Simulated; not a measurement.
Q: All-electron atom: Ac+ in [Rn] 7s2. All-electron calculation, scalar-relativistic Kohn-Sham, LB94 model potential, spin-unpolarised, spherical densities, finite nucleus; Fermi nuclear charge, rms radius 5.6697 fm. Program: a radial shooting solver on a logarithmic mesh with Libxc functionals. Some entries of the table are withheld. Estimate them.

orbital  occ.  eigenvalue (eV)  <r> (bohr)
1s          2              (1)     0.01431
2s          2        -19846.67     0.06012
2p          6        -16683.65     0.05552
3s          2        -4966.429      0.1551
3p          6        -4080.305      0.1585
3d         10        -3268.436      0.1439
4s          2        -1243.980      0.3380
4p          6        -955.2060      0.3627
4d         10        -649.5085         (2)
4f         14        -320.3879      0.3776
5s          2        -277.6850         (3)
5p          6        -189.5715      0.8025
5d         10         -94.1818      0.9559
6s          2         -53.3178       1.574
6p          6         -31.9615       1.928
7s          2         -12.8503       3.764

A: 
(1) 1s eigenvalue (eV): -107332.2
(2) 4d <r> (bohr): 0.3772
(3) 5s <r> (bohr): 0.7115

The calculation behind this took 7.8 s of wall time on one thread (processor not recorded).
